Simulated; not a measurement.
Problem. U2+, configuration [Rn] 5f3 7s1 (not the ground configuration). Method: scalar-relativistic Kohn-Sham, BLYP, spin-unpolarised, spherical densities, point nucleus; computed with a radial shooting solver on a logarithmic mesh with Libxc functionals. Some entries of the table are withheld. Estimate them.

orbital,occ.,eigenvalue (hartree),<r> (bohr)
1s,2,(1),(2)
2s,2,-798.4212,0.05726
2p,6,-662.9347,0.05340
3s,2,-201.9741,0.1478
3p,6,(3),0.1521
3d,10,-131.8991,0.1383
4s,2,-51.85559,0.3201
4p,6,-39.58569,0.3450
4d,10,-27.27626,0.3581
4f,14,-14.22727,0.3546
5s,2,(4),0.6667
5p,6,-8.14275,0.7513
5d,10,-4.16556,0.8835
6s,2,-2.29107,1.467
6p,6,-1.37751,1.799
5f,3,-0.64746,1.440
7s,1,-0.57854,3.478

Solution. 
(1) 1s eigenvalue (hartree): -4267.890
(2) 1s <r> (bohr): 0.01363
(3) 3p eigenvalue (hartree): -164.3873
(4) 5s eigenvalue (hartree): -11.93359

Time and hardware: the run behind this needed 0.22 s of wall time on one thread (processor not recorded).
